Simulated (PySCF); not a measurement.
Spectra and structures to be paired. Level of theory: TDDFT CAM-B3LYP/def2-SVPD, vertical, gas phase, core orbitals frozen in the response (PySCF 2.14.0, density-fitted response routines). Geometries: PBE0-D3(BJ)/def2-SVP; one conformer of each isolated species. Triplets are in the Tamm–Dancoff approximation. Relativistic effects are left out although some hold elements past zinc.

A. `N#CCC1CC1`
B. `[CH3][Ge@H]([PH2])[Br]`
C. `CC1(C)[C@H]2CC[C@](C)(C2)[C@H]1O`
D. `[H]/N=C/C=C\C=C`
E. `c1ccccc1[Si](C)(C)C`

Lowest singlet levels (six at most, fewer where fewer were computed) with oscillator strengths:

1. 207 nm (f 0.041); 198 nm (f 0.013); 190 nm (f 0.013); 185 nm (f 0.062); 180 nm (f 0.128); 174 nm (f 0.066); T1 5.23 eV
2. 230 nm (f 0.001); 206 nm (f 0.056); 185 nm (f 0.010); 180 nm (f 0.781); 179 nm (f 0.510); 179 nm (f 0.012); T1 4.03 eV
3. 178 nm (f 0.002); 159 nm (f 0.014); 157 nm (f 0.006); 152 nm (f 0.028); 151 nm (f 0.024); 147 nm (f 0.004); T1 6.73 eV
4. 162 nm (f 0.000); 155 nm (f 0.007); 155 nm (f 0.001); 150 nm (f 0.005); 147 nm (f 0.001); 144 nm (f 0.003); T1 6.31 eV
5. 266 nm (f 0.001); 243 nm (f 0.832); 193 nm (f 0.060); 182 nm (f 0.014); 181 nm (f 0.000); 181 nm (f 0.001); T1 2.70 eV

Question: Which spectrum belongs to which structure?

Answer: 1 = B, 2 = E, 3 = C, 4 = A, 5 = D.
- A: S1 at 7.65 eV, HOMO-3→LUMO+4 (23%), HOMO-2→LUMO+5 (20%); Löwdin shares by element: HOMO carbon 75% or more (atoms not listed hold the other 25%); LUMO carbon 43% or more, hydrogen 11% or more (atoms not listed hold the other 46%); HOMO -10.19 and LUMO 1.12 eV.
- B: S1 at 5.98 eV, HOMO→LUMO (79%); Löwdin shares by element: HOMO phosphorus 46%, bromine 23%, germanium 16%, hydrogen 5% or more; LUMO bromine 29%, germanium 25%, phosphorus 18%, hydrogen 10% or more (atoms not listed hold the other 18%); HOMO -8.87 and LUMO 0.29 eV.
- C: S1 at 6.95 eV, HOMO→LUMO (74%), HOMO→LUMO+1 (14%); Löwdin shares by element: HOMO carbon 39% or more, oxygen 38% (atoms not listed hold the other 23%); LUMO carbon 15% or more, oxygen 10%, hydrogen 8% or more (atoms not listed hold the other 68%); HOMO -8.79 and LUMO 1.09 eV.
- D: S1 at 4.65 eV, HOMO-1→LUMO (85%), HOMO-1→LUMO+1 (12%); Löwdin shares by element: HOMO carbon 75% or more (atoms not listed hold the other 25%); LUMO carbon 51% or more, nitrogen 17% (atoms not listed hold the other 32%); HOMO -8.09 and LUMO -0.76 eV; point group Cs, 1 of its 6 listed states under f = 0.0005.
- E: S1 at 5.38 eV, HOMO-1→LUMO (52%), HOMO→LUMO+1 (45%); Löwdin shares by element: HOMO carbon 68% or more (atoms not listed hold the other 32%); LUMO carbon 66% or more (atoms not listed hold the other 34%); HOMO -8.35 and LUMO 0.62 eV.

Timing: 5 timed runs behind this (TDDFT CAM-B3LYP/def2-SVPD; inputs of 10 to 29 atoms) needed 96 s to 5.7 min of wall time each (median 1.7 min), on one thread of Arm Neoverse V1 or Intel Xeon 6975P-C (where recorded). Some hosts were shared with other jobs, which can slow a run.
